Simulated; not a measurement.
Spin polarisation of the 5f3 shell in the uranium ion U+. Start: [Rn] 5f(up 1.5, down 1.5) 7s2; electrons of 5f are moved from spin down to spin up, other shells keep equal spins. Calculated with a radial shooting solver on a logarithmic mesh with Libxc functionals: non-relativistic Kohn-Sham, PBE, spin-polarised, spherical densities, point nucleus.

moment (Bohr magnetons)  E - E(0) (eV)  e(5f up) (eV)  e(5f down) (eV)  7s down minus up (eV)  6p down minus up (eV)
0                                0.000        -17.710          -17.710                  0.000                  0.000
0.75                            -0.085        -17.930          -17.476                  0.039                  0.275
1.5                             -0.340        -18.136          -17.228                  0.077                  0.550
2.25                            -0.766        -18.329          -16.967                  0.116                  0.826
3                               -1.362        -18.509          -16.691                  0.155                  1.104

At moment 3 the spin-polarisation energy is -1.362 eV and the 5f exchange splitting 1.818 eV, that is 0.606 eV per Bohr magneton; E = -I m^2/4 would give I = 0.605 eV.

Timing: 5 timed runs behind this needed 0.28 to 0.29 s of wall time each (median 0.28 s), on one thread (processor not recorded).
